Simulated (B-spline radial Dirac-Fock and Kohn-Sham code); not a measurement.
## Auger decay of the 4d3/2 hole in Ds⁵⁺

System: darmstadtium as Ds⁵⁺, [Rn] 5f14 6d5 (predicted ground configuration).

Input file task.json (cfg lists n, l and occupation; rrms is the nuclear radius in fm):

```json
{"items": [{
  "Z": 110,
  "q": 5,
  "cfg": [[1, 0, 2], [2, 0, 2], [2, 1, 6], [3, 0, 2], [3, 1, 6], [3, 2, 10], [4, 0, 2], [4, 1, 6], [4, 2, 10], [4, 3, 14], [5, 0, 2], [5, 1, 6], [5, 2, 10], [5, 3, 14], [6, 0, 2], [6, 1, 6], [6, 2, 5]],
  "A": 282,
  "rrms": 6.0522,
  "do": ["binding", "quiet", "decay"],
  "holes": ["K", "L1", "L2", "L3", "M1", "M2", "M3", "M4", "M5", "N1", "N2", "N3", "N4", "N5", "N6", "N7"]
}]}
```

Launch: `python xray_run.py task.json out`

Level of theory: independent-particle rates on relativistic LDA orbitals of the hole state (multipoles up to L = 3, Coulomb Auger matrix elements, transition energies from Dirac-Fock); a radial B-spline solver. Kinetic energies are configuration averages from the vacuum level; the two-hole energies are estimated from single-hole states.

```
transition  kinetic energy (eV)  width (meV)  share (%)
   N4-N5P4                25.31         35.5        0.5
   N4-N6O3                68.49          955       14.7
   N4-N7O3                99.91         65.4        1.0
   N4-N6O4                228.6          963       14.8
   N4-N6O5                256.0          983       15.1
   N4-N7O4                259.5          991       15.3
   N4-N7O5                287.5         38.4        0.6
   N4-N6P1                387.7          226        3.5
   N4-N6P2                428.6          203        3.1
   N4-N6O6                447.6          148        2.3
   N4-O1O4                448.6         92.2        1.4
   N4-N6O7                452.7          156        2.4
   N4-N6P3                470.0          165        2.5
   N4-N6P4                518.7         53.0        0.8
   N4-N6P5                522.1         61.3        0.9
   N4-N7P4                549.9         47.5        0.7
   N4-O2O4                559.1         74.1        1.1
   N4-O1O6                665.7         40.7        0.6
   N4-O1O7                671.2         35.9        0.6
   N4-O3O4                742.2          140        2.2
   N4-O4O4                901.2         99.6        1.5
   N4-O4O5                928.0          190        2.9
   N4-O4O6               1120.0          138        2.1
   N4-O4O7               1123.3          190        2.9
```

Coster-Kronig rates are the weakest part of this model and often come out 1.5 to 2.5 times too large. The listed channels hold 94 % of the non-radiative rate. Summed by principal shells, of 6.49 eV in all: NNO 66.7 %, NOO 17.9 %, NNP 12.9 %, NOP 2.4 %.

Values without a named source are computed, but for edge energies of neutral atoms, which are taken from tables.
